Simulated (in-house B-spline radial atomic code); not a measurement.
Levels of two electrons outside the [Kr] 4d10 4f14 core along the 62-electron series, above the ground level 5s2 J0; labels give the leading configuration and J, and a prime marks the next level of the same label. Computed with an all-electron radial atomic-structure program (B-spline basis): configuration interaction with many-body perturbation theory for the core, Breit and QED.

For ions that NIST doesn't list, the configuration is carried over from the isoelectronic series.

```csv
ion,Z,first ionisation energy (eV),excitation of 5s5p J1 (eV),core correlation Breit and QED part of 5s5p J1 (eV),excitation of 5s5p J0 (eV),core correlation Breit and QED part of 5s5p J0 (eV),excitation of 5p2 J0 (eV),core correlation Breit and QED part of 5p2 J0 (eV)
Bh45+,107,2080.9,98.466,0.079893,91.972,0.76088,204.82,-0.75679
Hs46+,108,2163.7,100.79,0.083166,94.153,0.77682,209.6,-0.74928
Mt47+,109,2248.5,103.06,0.090758,96.275,0.79713,214.26,-0.73321
Ds48+,110,2335.4,105.34,0.10138,98.401,0.82058,218.94,-0.71119
Rg49+,111,2424.3,107.63,0.11449,100.54,0.8467,223.65,-0.68426
Cn50+,112,?,?,?,?,?,?,?
Fl52+,114,?,?,?,?,?,?,?
Mc53+,115,?,?,?,?,?,?,?
Lv54+,116,2901.8,118.45,0.25878,110.59,1.0585,245.97,-0.39264
Ts55+,117,3004.3,120.43,0.30679,112.41,1.1207,250.07,-0.29593
Og56+,118,3109.2,122.31,0.36222,114.13,1.1906,253.97,-0.18433
```

Task: Fill in the row of Cn50+.

Result: first ionisation energy (eV): 2515.4; excitation of 5s5p J1 (eV): 109.88; core correlation Breit and QED part of 5s5p J1 (eV): 0.13287; excitation of 5s5p J0 (eV): 102.64; core correlation Breit and QED part of 5s5p J0 (eV): 0.8782; excitation of 5p2 J0 (eV): 228.28; core correlation Breit and QED part of 5p2 J0 (eV): -0.64686.

Task: Fill in the row of Fl52+.

Result: first ionisation energy (eV): 2704.0; excitation of 5s5p J1 (eV): 114.27; core correlation Breit and QED part of 5s5p J1 (eV): 0.18424; excitation of 5s5p J0 (eV): 106.72; core correlation Breit and QED part of 5s5p J0 (eV): 0.95635; excitation of 5p2 J0 (eV): 237.32; core correlation Breit and QED part of 5p2 J0 (eV): -0.54293.

Task: Fill in the row of Mc53+.

Result: first ionisation energy (eV): 2801.8; excitation of 5s5p J1 (eV): 116.41; core correlation Breit and QED part of 5s5p J1 (eV): 0.21787; excitation of 5s5p J0 (eV): 108.71; core correlation Breit and QED part of 5s5p J0 (eV): 1.0037; excitation of 5p2 J0 (eV): 241.75; core correlation Breit and QED part of 5p2 J0 (eV): -0.47508.

Cost: 11 timed runs behind this took 95 s to 4.1 min of wall time each (median 2.5 min), on one thread (processor not recorded).
